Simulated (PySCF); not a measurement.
C6H15In (SMILES C[CH2][In]([CH2]C)[CH2]C), singlet, at a GFN2-xTB geometry (such geometries of metal compounds can be far from the true shape) (all electrons, no relativity); HF/STO-3G (PySCF).

A correct input:

PySCF was given this input:
```python
from pyscf import gto, scf

mol = gto.Mole()
mol.atom = '''
    In    0.076498   -0.222003    0.006935
    C     2.026727    0.157712   -1.135453
    C     2.361422    1.632523   -1.310681
    H     1.940668   -0.330837   -2.110567
    H     2.823570   -0.352094   -0.585294
    H     2.459952    2.125754   -0.342278
    H     1.580502    2.143040   -1.875223
    H     3.303963    1.759103   -1.849812
    C    -0.388337   -2.354361    0.698395
    C    -1.788722   -2.447163    1.289828
    H     0.358674   -2.650318    1.440403
    H    -0.286411   -3.031199   -0.154541
    H    -2.541258   -2.182195    0.544914
    H    -1.896925   -1.765122    2.135380
    H    -2.004192   -3.458981    1.642365
    C    -1.456862    1.394547    0.517766
    C    -1.145819    2.752423   -0.095090
    H    -1.503813    1.471069    1.607941
    H    -2.431155    1.035255    0.174024
    H    -1.109383    2.687111   -1.183689
    H    -0.183334    3.125902    0.256481
    H    -1.909693    3.487589    0.171479
'''
mol.basis = 'sto-3g'
mol.charge = 0
mol.spin = 0
mol.verbose = 4
mol.build()

mf = scf.RHF(mol)
mf.kernel()
mf.analyze()
```

It converges to -5916.06266 Eh.

Edit:
```diff
 mol.basis = 'sto-3g'
-mol.charge = 0
+mol.charge = 1
 mol.spin = 0
```

Question: What does the program do after this edit?

Answer: The charge was typed as 1. The program stops before any SCF cycle: `RuntimeError: Electron number 99 and spin 0 are not consistent`.

Edit:
```diff
 mol.atom = '''
-    In    0.076498   -0.222003    0.006935
-    C     2.026727    0.157712   -1.135453
-    C     2.361422    1.632523   -1.310681
-    H     1.940668   -0.330837   -2.110567
-    H     2.823570   -0.352094   -0.585294
-    H     2.459952    2.125754   -0.342278
-    H     1.580502    2.143040   -1.875223
-    H     3.303963    1.759103   -1.849812
-    C    -0.388337   -2.354361    0.698395
-    C    -1.788722   -2.447163    1.289828
-    H     0.358674   -2.650318    1.440403
-    H    -0.286411   -3.031199   -0.154541
-    H    -2.541258   -2.182195    0.544914
-    H    -1.896925   -1.765122    2.135380
-    H    -2.004192   -3.458981    1.642365
-    C    -1.456862    1.394547    0.517766
-    C    -1.145819    2.752423   -0.095090
-    H    -1.503813    1.471069    1.607941
-    H    -2.431155    1.035255    0.174024
-    H    -1.109383    2.687111   -1.183689
-    H    -0.183334    3.125902    0.256481
-    H    -1.909693    3.487589    0.171479
+In    0.07649762   -0.22200321    0.00693532
+C     2.02672712    0.15771225   -1.13545282
+C     2.36142183    1.63252338   -1.31068090
+H     1.94066758   -0.33083748   -2.11056739
+H     2.82357011   -0.35209405   -0.58529438
+H     2.45995188    2.12575404   -0.34227827
+H     1.58050189    2.14303965   -1.87522276
+H     3.30396277    1.75910326   -1.84981189
+C    -0.38833693   -2.35436143    0.69839517
+C    -1.78872250   -2.44716336    1.28982773
+H     0.35867416   -2.65031795    1.44040329
+H    -0.28641149   -3.03119926   -0.15454106
+H    -2.54125842   -2.18219544    0.54491415
+H    -1.89692529   -1.76512216    2.13538012
+H    -2.00419206   -3.45898083    1.64236480
+C    -1.45686153    1.39454694    0.51776553
+C    -1.14581916    2.75242261   -0.09509029
+H    -1.50381275    1.47106885    1.60794101
+H    -2.43115501    1.03525521    0.17402415
+H    -1.10938311    2.68711054   -1.18368891
+H    -1.10938311    2.68711054   -1.18368891
+H    -0.18333376    3.12590196    0.25648098
+H    -1.90969286    3.48758859    0.17147927
 '''
```

Question: Predict the outcome of the edited job.

Answer: The line of atom 20 was pasted twice. The program stops before any SCF cycle: `RuntimeError: Electron number 101 and spin 0 are not consistent`.

Edit:
```diff
 mol.atom = '''
-    In    0.076498   -0.222003    0.006935
-    C     2.026727    0.157712   -1.135453
-    C     2.361422    1.632523   -1.310681
-    H     1.940668   -0.330837   -2.110567
-    H     2.823570   -0.352094   -0.585294
-    H     2.459952    2.125754   -0.342278
-    H     1.580502    2.143040   -1.875223
-    H     3.303963    1.759103   -1.849812
-    C    -0.388337   -2.354361    0.698395
-    C    -1.788722   -2.447163    1.289828
-    H     0.358674   -2.650318    1.440403
-    H    -0.286411   -3.031199   -0.154541
-    H    -2.541258   -2.182195    0.544914
-    H    -1.896925   -1.765122    2.135380
-    H    -2.004192   -3.458981    1.642365
-    C    -1.456862    1.394547    0.517766
-    C    -1.145819    2.752423   -0.095090
-    H    -1.503813    1.471069    1.607941
-    H    -2.431155    1.035255    0.174024
-    H    -1.109383    2.687111   -1.183689
-    H    -0.183334    3.125902    0.256481
-    H    -1.909693    3.487589    0.171479
+In    0.07649762   -0.22200321    0.00693532
+C     2.02672712    0.15771225   -1.13545282
+C     2.36142183    1.63252338   -1.31068090
+H     1.94066758   -0.33083748   -2.11056739
+H     2.82357011   -0.35209405   -0.58529438
+H     2.45995188    2.12575404   -0.34227827
+H     1.58050189    2.14303965   -1.87522276
+H     3.30396277    1.75910326   -1.84981189
+C    -0.38833693   -2.35436143    0.69839517
+C    -1.78872250   -2.44716336    1.28982773
+H     0.35867416   -2.65031795    1.44040329
+H    -0.28641149   -3.03119926   -0.15454106
+H    -2.54125842   -2.18219544    0.54491415
+H    -1.89692529   -1.76512216    2.13538012
+H    -2.00419206   -3.45898083    1.64236480
+C    -1.45686153    1.39454694    0.51776553
+C    -1.14581916    2.75242261   -0.09509029
+H    -1.50381275    1.47106885    1.60794101
+H    -2.43115501    1.03525521    0.17402415
+H    -1.10938311    2.68711054   -1.18368891
+H    -0.71270073    2.92048832    0.06311678
+H    -1.90969286    3.48758859    0.17147927
 '''
```

Question: What does the program do after this edit?

Answer: Atom 21 was placed far too close to atom 17. The run ends without an error, but with the wrong result: -5914.96411 Eh against -5916.06266 Eh for the correct input (689.3 kcal/mol). Signs: nuclear repulsion 682.05 Eh in place of 677.67 Eh.

Edit:
```diff
 mol.charge = 0
-mol.spin = 0
+mol.spin = 2
 mol.build()
-mf = scf.RHF(mol)
+mf = scf.UHF(mol)
 mf.kernel()
```

Question: What does the program do after this edit?

Answer: The spin was typed as 2, another state of the same parity. The run ends without an error, but with the wrong result: -5915.86894 Eh against -5916.06266 Eh for the correct input (121.6 kcal/mol). Signs: electrons (alpha, beta) 51, 49 in place of 50, 50; <S^2> 2.03 in place of 0.00.
